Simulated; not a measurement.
The structure below was handed to an optimiser as a first guess. [TeCl2]+, multiplicity 2.

```xyz
3

Te    -0.0198    -0.0145     1.0331
Cl     1.1057     1.3266    -0.5144
Cl    -1.0860    -1.3121    -0.5187
```
Charge +1, spin multiplicity 2.

Level of theory: r2SCAN/def2-TZVP with def2 ECPs, unrestricted.

After 5 energy evaluations the energy has fallen by 0.089 eV and the intended bonds are there, in a shape that is bent, 101°. The end point (C2v): minimum.

Final distances Te1–Cl2 2.255 Å, Te1–Cl3 2.255 Å; angles at Te1 101°.

No other multiplicity that converged ends lower. At the end point <S²> = 0.75. Spin–orbit coupling is left out, which matters for heavy atoms. Bonds are judged by distance (1.2 times the sum of covalent radii, 1.32 for bridging hydrogen, 1.5 where pieces are held stiffly; atoms across a flat four-ring of two O, N, S or halogen bridges, and doubly bridged s-block atoms, are not joined).

The first relaxation and Hessian took very roughly 60 core-seconds.
